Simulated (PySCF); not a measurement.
C6H12O2Si (SMILES C=CC(=O)O[Si](C)(C)C), singlet, geometry from GFN2-xTB; BLYP/STO-3G in PySCF.

A correct input:

Here is a job for PySCF.
```python
from pyscf import gto, scf, dft

mol = gto.Mole()
mol.atom = '''
    C     3.293177   -0.047959   -0.298071
    C     2.599550   -0.641589    0.662060
    C     1.122965   -0.589806    0.750703
    O     0.499040   -1.133956    1.629472
    O     0.547676    0.105490   -0.218220
    Si   -1.113436    0.334790   -0.372732
    C    -1.166701    1.397374   -1.946118
    C    -1.770836    1.265223    1.150148
    C    -1.968019   -1.347889   -0.607937
    H     2.797114    0.511470   -1.073936
    H     4.368206   -0.100308   -0.340836
    H     3.070904   -1.208630    1.452009
    H    -2.191842    1.644183   -2.197982
    H    -0.624776    2.329221   -1.819520
    H    -0.734255    0.878379   -2.795638
    H    -1.620049    0.677121    2.050820
    H    -2.832078    1.474892    1.063439
    H    -1.256969    2.213451    1.286655
    H    -1.565797   -1.879207   -1.466860
    H    -3.036634   -1.235935   -0.760389
    H    -1.820258   -1.976095    0.265753
'''
mol.basis = 'sto-3g'
mol.charge = 0
mol.spin = 0
mol.verbose = 4
mol.build()

mf = dft.RKS(mol)
mf.xc = 'blyp'
mf.kernel()
```

It converges to -667.31894 Eh.

Edit:
```diff
 mf = dft.RKS(mol)
-mf.xc = 'blyp'
+mf.xc_code = 'blyp'
 mf.kernel()
```

Question: What happens when this is run?

Answer: The functional was set on a name that is no attribute, so the default LDA ran. The run ends without an error, but with the wrong result: -663.08135 Eh against -667.31894 Eh for the correct input (4.24 Eh). Signs: functional in use LDA,VWN in place of blyp.

Edit:
```diff
 mf.xc = 'blyp'
-mf.kernel()
+mf.kernel
+print('E =', mf.e_tot)
```

Question: What happens when this is run?

Answer: mf.kernel was named but not called. No SCF is run; the script ends without an error and prints an energy of 0.

Edit:
```diff
 '''
-mol.basis = 'sto-3g'
+mol.basis = 'sto-g3'
 mol.charge = 0
```

Question: What does the program do after this edit?

Answer: The basis name is misspelt as sto-g3. The program stops before any SCF cycle: `pyscf.lib.exceptions.BasisNotFoundError: sto-g3`.

Edit:
```diff
 mol.atom = '''
-    C     3.293177   -0.047959   -0.298071
-    C     2.599550   -0.641589    0.662060
-    C     1.122965   -0.589806    0.750703
-    O     0.499040   -1.133956    1.629472
-    O     0.547676    0.105490   -0.218220
-    Si   -1.113436    0.334790   -0.372732
-    C    -1.166701    1.397374   -1.946118
-    C    -1.770836    1.265223    1.150148
-    C    -1.968019   -1.347889   -0.607937
-    H     2.797114    0.511470   -1.073936
-    H     4.368206   -0.100308   -0.340836
-    H     3.070904   -1.208630    1.452009
-    H    -2.191842    1.644183   -2.197982
-    H    -0.624776    2.329221   -1.819520
-    H    -0.734255    0.878379   -2.795638
-    H    -1.620049    0.677121    2.050820
-    H    -2.832078    1.474892    1.063439
-    H    -1.256969    2.213451    1.286655
-    H    -1.565797   -1.879207   -1.466860
-    H    -3.036634   -1.235935   -0.760389
-    H    -1.820258   -1.976095    0.265753
+C     3.29317671   -0.04795943   -0.29807079
+C     2.59954963   -0.64158893    0.66205982
+C     1.12296510   -0.58980606    0.75070307
+O     0.49904034   -1.13395576    1.62947223
+O     0.54767623    0.10548990   -0.21821987
+Si   -1.11343631    0.33479046   -0.37273199
+C    -1.16670082    1.39737402   -1.94611805
+C    -1.77083648    1.26522252    1.15014823
+C    -1.96801907   -1.34788894   -0.60793679
+H     2.79711380    0.51146999   -1.07393570
+H     4.36820603   -0.10030812   -0.34083557
+H     3.07090419   -1.20862969    1.45200899
+H    -2.19184244    1.64418251   -2.19798187
+H    -0.62477633    2.32922120   -1.81952034
+H    -1.62004897    0.67712069    2.05082039
+H    -2.83207756    1.47489184    1.06343873
+H    -1.25696945    2.21345120    1.28665470
+H    -1.56579707   -1.87920715   -1.46686019
+H    -3.03663367   -1.23593528   -0.76038877
+H    -1.82025780   -1.97609515    0.26575340
 '''
```

Question: What happens when this is run?

Answer: The line of atom 15 (H) was lost. The program stops before any SCF cycle: `RuntimeError: Electron number 77 and spin 0 are not consistent`.
